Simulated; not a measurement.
Reaction (redistribution): `[SiH3][O][Zn][Cl]` + `NB(O)Cl` → `[Cl][Zn][Cl]` + `NB(O)O[SiH3]`

Calculated with an electronic-structure code (gas phase, PBE0-D4/def2-TZVP geometries, no zero-point term in ΔE). CCSD(T)/CBS is the MP2 limit (def2-TZVPP, def2-QZVPP) plus CCSD(T) − MP2 in def2-TZVPP, frozen cores. DFT in def2-TZVPP. B3LYP here is the variant with VWN-RPA as its local correlation; programs differ in this. Scalar relativity is left out up to krypton. Each species was taken in one conformer, which may not be the lowest.

Is it downhill or uphill in electronic energy at CCSD(T)/CBS, and by how much? (Estimate.)

The program gave: Downhill: ΔE = -99.1 kJ/mol.

What do these levels give: PBE-D4, B97M-V, B3LYP-D4, CAM-B3LYP-D4, ωB97X-V, r2SCAN, PBE0, B3LYP, CCSD/def2-SVP, CCSD(T)/def2-SVP, HF/def2-TZVPP, MP2/def2-QZVPP? (An estimate is asked.)

The calculation gave: PBE-D4 -90.2, B97M-V -98.8, B3LYP-D4 -99.8, CAM-B3LYP-D4 -101.0, ωB97X-V -97.6, r2SCAN -96.6, PBE0 -98.5, B3LYP -99.3, CCSD/def2-SVP -88.1, CCSD(T)/def2-SVP -85.8, HF/def2-TZVPP -121.3, MP2/def2-QZVPP -91.1 kJ/mol.

What do rigid-rotor, harmonic-oscillator terms from PBE0-D4/def2-TZVP frequencies (298.15 K, 1 bar) make of the CCSD(T)/CBS value? (An estimate is asked.)

Computed: ΔZPE = +2.4 kJ/mol, ΔH = -96.2 kJ/mol, ΔS = -32 J/(mol·K), ΔG = -86.8 kJ/mol. Modes under 50 cm⁻¹ make the entropy rough.

Largest T1 diagnostic among the species: 0.015.

In def2-TZVPP, CCSD(T) changes the Hartree–Fock value by +27.5 kJ/mol (the triples alone add +3.9 kJ/mol) and MP2 by +33.2 kJ/mol. From r2SCAN to r2SCAN0 (25 % exact exchange), in def2-TZVPP and without D4, ΔE moves by −6.8 kJ/mol. At CCSD(T), def2-SVP lies +13.2 kJ/mol from the extrapolated value and def2-TZVPP +5.2 kJ/mol.

Wall-clock times of runs on species here (3 to 11 atoms): PBE-D4/def2-TZVPP single point (4 runs), 0.8 to 3 s each; CCSD(T)/def2-SVP single point (2 runs), 1.9 to 4.7 s each; MP2/def2-QZVPP single point (2 runs), 13 to 24 s each; PBE0-D4/def2-TZVP vibrational analysis (4 runs), 5.5 s to 2.7 min each. They ran on 2 to 4 threads of various Arm Neoverse and Intel Xeon processors (where recorded). Some hosts were shared, and the program was a development build.
